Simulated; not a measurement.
Ideal-gas functions of C3H4BCl, SMILES `ClC1=CCB1` at 500 K and 1 bar, from a frequency run at PBE0-D4/def2-TZVP.

Molar mass 86.33 g/mol, point group C1 (symmetry number 1), electronic degeneracy 1, moments of inertia 31.146, 207.807, 229.931 u Å². Harmonic wavenumbers (cm⁻¹, unscaled): 244, 304, 356, 500, 722, 778, 848, 898, 931, 967, 1022, 1063, 1126, 1228, 1273, 1466, 1567, 2669, 3102, 3143, 3167.

Use S(trans) = R[1.5 ln M + 2.5 ln T − 1.1517]; rotational temperatures θ = 24.2544 K / I; S(rot) = R[ln(√π/σ · √(T³/θAθBθC)) + 1.5]; for each mode x = 1.438777 ν̃/T, S = R[x/(eˣ − 1) − ln(1 − e⁻ˣ)] and H = RT x/(eˣ − 1); 1 cm⁻¹ = 0.0119627 kJ/mol; R = 8.31446 J/(mol·K).

By hand: the entropy, in J/(mol·K).

Translation 175.2. Rotation: θ = 0.7787, 0.1167, 0.1055 K, giving 114.1. Vibration, mode by mode: 11.42, 9.69, 8.47, 5.97, 3.59, 3.16, 2.69, 2.41, 2.23, 2.06, 1.81, 1.65, 1.43, 1.13, 1.02, 0.65, 0.51, 0.03, 0.01, 0.01, 0.01, in all 59.9. Electronic 0.0. Sum 349.2 J/(mol·K).

By hand: H − E and G − E in kJ/mol, counted from the electronic energy.

Zero-point energy ½ × 27374 × 0.0119627 = 163.7; thermal vibration 18.7; translation, rotation and pV give 4 RT = 16.6. H − E = 199.0 kJ/mol, and G − E = 199.0 − 500 × 349.2/1000 = 24.4 kJ/mol.

Vibration gives 17 % of the entropy. The sum counts one conformer and one mirror image; others add a mixing term.

Wall times of runs on this molecule (9 atoms): PBE0-D4/def2-TZVP relaxation, 40 s; PBE0-D4/def2-TZVP vibrational analysis, 3.2 min. They ran on 2 threads of Arm Neoverse V1. The hosts were shared, so the times are rough. The program was a development build.
